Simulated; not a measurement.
Problem. Species: Sg+. Configuration: [Rn] 5f14 6d3 7s2 (the NIST ground configuration). Method: Dirac Kohn-Sham, BLYP, spin-unpolarised, spherical densities, finite nucleus; open shells fill j = l - 1/2 first; Fermi nuclear charge, rms radius 5.97 fm (estimated from 0.836 A^(1/3) + 0.57 fm); computed with a radial shooting solver on a logarithmic mesh with Libxc functionals. Some entries of the table are withheld. Estimate them.

orbital,occ.,eigenvalue (hartree),<r> (bohr)
1s1/2,2,(1),0.01088
2s1/2,2,-1201.054,0.04470
2p1/2,2,-1166.895,0.03523
2p3/2,4,-873.9145,0.04757
3s1/2,2,-316.6632,0.1176
3p1/2,2,-300.3081,0.1093
3p3/2,4,-230.3736,0.1313
3d3/2,4,-204.7139,0.1122
3d5/2,6,-191.9643,0.1184
4s1/2,2,-87.52162,0.2528
4p1/2,2,-79.69442,0.2488
4p3/2,4,-60.22237,0.2898
4d3/2,4,-47.96006,0.2820
4d5/2,6,-44.64129,0.2934
4f5/2,6,-28.49544,0.2738
4f7/2,8,-27.54312,0.2791
5s1/2,2,-21.42613,0.5066
5p1/2,2,-18.05310,0.5179
5p3/2,4,-12.73947,0.6018
5d3/2,4,-7.81614,0.6469
5d5/2,6,-7.04426,0.6740
6s1/2,2,-3.60208,1.084
6p1/2,2,-2.50949,(2)
6p3/2,4,-1.58755,(3)
5f5/2,6,-1.44710,(4)
5f7/2,8,-1.31115,(5)
7s1/2,2,-0.50860,2.823
6d3/2,3,-0.45090,2.102
6d5/2,0,-0.39400,2.262

Solution. 
(1) 1s1/2 eigenvalue (hartree): -6068.642
(2) 6p1/2 <r> (bohr): 1.182
(3) 6p3/2 <r> (bohr): 1.442
(4) 5f5/2 <r> (bohr): 0.8533
(5) 5f7/2 <r> (bohr): 0.8775

Cost: the calculation behind this took 0.24 s (wall time) on one thread (processor not recorded).
